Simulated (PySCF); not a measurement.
HF₂O (SMILES F[OH+]F), charge +1, singlet, at a GFN2-xTB geometry; HF/3-21G in PySCF.

PySCF was given this input:
```python
from pyscf import gto, scf

mol = gto.Mole()
mol.atom = '''
    F    -0.02102198    1.09099780   -0.29497178
    O     0.15918872    0.00284033    0.49466221
    F    -0.05000597   -1.09574117   -0.27308818
    H    -0.63425824    0.01996772    1.15524200
'''
mol.basis = '3-21g'
mol.charge = 1
mol.verbose = 4
mol.symmetry = True
mol.build()

mf = scf.RHF(mol)
mf.irrep_nelec = {"A'": 14, 'A"': 12}
mf.kernel()
mf.analyze()
```

Question: Predict the main parts of the log of this PySCF run.

Answer: 
```
PySCF version 2.14.0

[INPUT] verbose = 4
[INPUT] num. atoms = 4
[INPUT] num. electrons = 26
[INPUT] charge = 1
[INPUT] spin (= nelec alpha-beta = 2S) = 0
[INPUT] symmetry True subgroup None
[INPUT] Mole.unit = angstrom
[INPUT] Symbol           X                Y                Z      unit          X                Y                Z       unit  Magmom
[INPUT]  1 F     -0.021021980000   1.090997800000  -0.294971780000 AA   -0.039725784796   2.061687044503  -0.557415878675 Bohr   0.0
[INPUT]  2 O      0.159188720000   0.002840330000   0.494662210000 AA    0.300823082920   0.005367445803   0.934776101072 Bohr   0.0
[INPUT]  3 F     -0.050005970000  -1.095741170000  -0.273088180000 AA   -0.094497587893  -2.070650714710  -0.516061868056 Bohr   0.0
[INPUT]  4 H     -0.634258240000   0.019967720000   1.155242000000 AA   -1.198574365849   0.037733522132   2.183090987595 Bohr   0.0

nuclear repulsion = 84.8758510297737
point group symmetry = Cs
symmetry origin: [-2.09969568e-09  2.09969586e-09  2.79959422e-09]
symmetry axis x: [ 0.99972952 -0.01344079 -0.0189797 ]
symmetry axis y: [0.01911157 0.0097518  0.9997698 ]
symmetry axis z: [-0.01325261 -0.99986211  0.01000603]
num. orbitals of irrep A' = 18
num. orbitals of irrep A" = 11
number of shells = 17
number of NR pGTOs = 48
number of NR cGTOs = 29
basis = 3-21g
ecp = {}

******** <class 'pyscf.scf.hf_symm.SymAdaptedRHF'> ********
method = SymAdaptedRHF
initial guess = minao
damping factor = 0
level_shift factor = 0
DIIS = <class 'pyscf.scf.diis.CDIIS'>
diis_start_cycle = 1
diis_space = 8
diis_damp = 0
SCF conv_tol = 1e-09
SCF conv_tol_grad = None
SCF max_cycles = 50
direct_scf = True
direct_scf_tol = 1e-13
Freeze 26 electrons in irreps ["A'", 'A"']
    0 free electrons in irreps
Set gradient conv threshold to 3.16228e-05
Initial guess from minao.
init E= -272.726331367527
HOMO (A") = 0.0201953929472767  LUMO (A') = -0.412232177281767  gap/eV = -11.76695

WARN: A' LUMO -0.412232177281767 < system HOMO 0.0201953929472767

WARN: A" HOMO 0.0201953929472767 > system LUMO -0.412232177281767

cycle= 1 E= -271.338072114009  delta_E= 1.39  |g|= 0.768  |ddm|= 2.98
HOMO (A") = -0.682798526728058  LUMO (A') = -0.581180175802107  gap/eV = 2.76518
cycle= 2 E= -271.378975141657  delta_E= -0.0409  |g|= 0.767  |ddm|= 0.964
HOMO (A") = -0.632039182741946  LUMO (A') = -0.527657893597699  gap/eV = 2.84036
cycle= 3 E= -271.471696129611  delta_E= -0.0927  |g|= 0.0622  |ddm|= 0.369
HOMO (A") = -0.612142300390542  LUMO (A') = -0.500184328717713  gap/eV = 3.04653
cycle= 4 E= -271.473648730124  delta_E= -0.00195  |g|= 0.0306  |ddm|= 0.0667
HOMO (A") = -0.616858617360726  LUMO (A') = -0.502350911185114  gap/eV = 3.11591
cycle= 5 E= -271.474400201054  delta_E= -0.000751  |g|= 0.0178  |ddm|= 0.0404
HOMO (A") = -0.616611185474373  LUMO (A') = -0.501301694610723  gap/eV = 3.13773
cycle= 6 E= -271.474977062039  delta_E= -0.000577  |g|= 0.00731  |ddm|= 0.0535
HOMO (A") = -0.615981030313715  LUMO (A') = -0.50053175651344  gap/eV = 3.14153
cycle= 7 E= -271.475095708163  delta_E= -0.000119  |g|= 0.00264  |ddm|= 0.0305
HOMO (A") = -0.615538027600753  LUMO (A') = -0.500688774555749  gap/eV = 3.12521
cycle= 8 E= -271.475114537663  delta_E= -1.88e-05  |g|= 0.00164  |ddm|= 0.0105
HOMO (A") = -0.615055133961185  LUMO (A') = -0.50053656894348  gap/eV = 3.11621
cycle= 9 E= -271.47512536314  delta_E= -1.08e-05  |g|= 0.000292  |ddm|= 0.0141
HOMO (A") = -0.61501985130888  LUMO (A') = -0.500615654514082  gap/eV = 3.11310
cycle= 10 E= -271.47512553397  delta_E= -1.71e-07  |g|= 0.000106  |ddm|= 0.00155
HOMO (A") = -0.615019178468276  LUMO (A') = -0.500604566322552  gap/eV = 3.11338
cycle= 11 E= -271.475125543615  delta_E= -9.65e-09  |g|= 2.62e-05  |ddm|= 0.000249
HOMO (A") = -0.615014125371489  LUMO (A') = -0.500603599961697  gap/eV = 3.11327
cycle= 12 E= -271.475125544442  delta_E= -8.28e-10  |g|= 1.92e-05  |ddm|= 4.86e-05
HOMO (A") = -0.615014486780705  LUMO (A') = -0.500604246286456  gap/eV = 3.11326
Extra cycle  E= -271.475125544696  delta_E= -2.54e-10  |g|= 1.21e-05  |ddm|= 2.28e-05
converged SCF energy = -271.475125544696
**** SCF Summaries ****
Total Energy =                        -271.475125544695970
Nuclear Repulsion Energy =              84.875851029773656
One-electron Energy =                 -538.527945996876838
Two-electron Energy =                  182.176969422407183
Two-electron Coulomb Energy =          210.053068932489964
DFT Exchange-Correlation Energy =      -27.876099510082781
HOMO-LUMO gap [eV] =                     3.113261218730041
Wave-function symmetry = A'
occupancy for each irrep:     A'   A"
                               7    6
**** MO energy ****
MO #1 (A' #1), energy= -26.5998231837837 occ= 2
MO #2 (A" #1), energy= -26.5996972536462 occ= 2
MO #3 (A' #2), energy= -21.093251538409 occ= 2
MO #4 (A' #3), energy= -2.12342201496224 occ= 2
MO #5 (A" #2), energy= -1.96210598181358 occ= 2
MO #6 (A' #4), energy= -1.65336517722607 occ= 2
MO #7 (A" #3), energy= -1.23256731645462 occ= 2
MO #8 (A' #5), energy= -1.20637851291896 occ= 2
MO #9 (A' #6), energy= -1.08695903444817 occ= 2
MO #10 (A' #7), energy= -1.02209997070775 occ= 2
MO #11 (A" #4), energy= -0.986506534182621 occ= 2
MO #12 (A" #5), energy= -0.905816894913649 occ= 2
MO #13 (A" #6), energy= -0.615014486780705 occ= 2
MO #14 (A' #8), energy= -0.500604246286456 occ= 0
MO #15 (A' #9), energy= -0.227181893595881 occ= 0
MO #16 (A' #10), energy= -0.104844517065542 occ= 0
MO #17 (A' #11), energy= 0.765353204869506 occ= 0
MO #18 (A' #12), energy= 1.33783212475157 occ= 0
MO #19 (A" #7), energy= 1.34938264431787 occ= 0
MO #20 (A' #13), energy= 1.44254992944695 occ= 0
MO #21 (A' #14), energy= 1.81543874193805 occ= 0
 ** Mulliken pop on meta-lowdin orthogonal AOs  **
 ** Mulliken pop  **
pop of  0 F 1s            1.99991
pop of  0 F 2s            1.96554
pop of  0 F 3s            0.00308
pop of  0 F 2px           1.42653
pop of  0 F 2py           1.59905
pop of  0 F 2pz           1.93396
pop of  0 F 3px           0.00048
pop of  0 F 3py           0.00255
pop of  0 F 3pz           0.00225
pop of  1 O 1s            1.99982
pop of  1 O 2s            1.61879
pop of  1 O 3s            0.00065
pop of  1 O 2px           0.99389
pop of  1 O 2py           1.99066
pop of  1 O 2pz           1.03798
pop of  1 O 3px           0.00043
pop of  1 O 3py           0.00730
pop of  1 O 3pz           0.00162
pop of  2 F 1s            1.99991
pop of  2 F 2s            1.96554
pop of  2 F 3s            0.00308
pop of  2 F 2px           1.42069
pop of  2 F 2py           1.59882
pop of  2 F 2pz           1.94003
pop of  2 F 3px           0.00052
pop of  2 F 3py           0.00259
pop of  2 F 3pz           0.00218
pop of  3 H 1s            0.46955
pop of  3 H 2s            0.01260
 ** Mulliken atomic charges  **
charge of    0F =      0.06664
charge of    1O =      0.34887
charge of    2F =      0.06664
charge of    3H =      0.51785

WARN: System has nonzero charge 1; the dipole moment is origin-dependent.
Location of origin: [0. 0. 0.]

Dipole moment(X, Y, Z, Debye): -1.65040,  0.05396,  3.20623
```
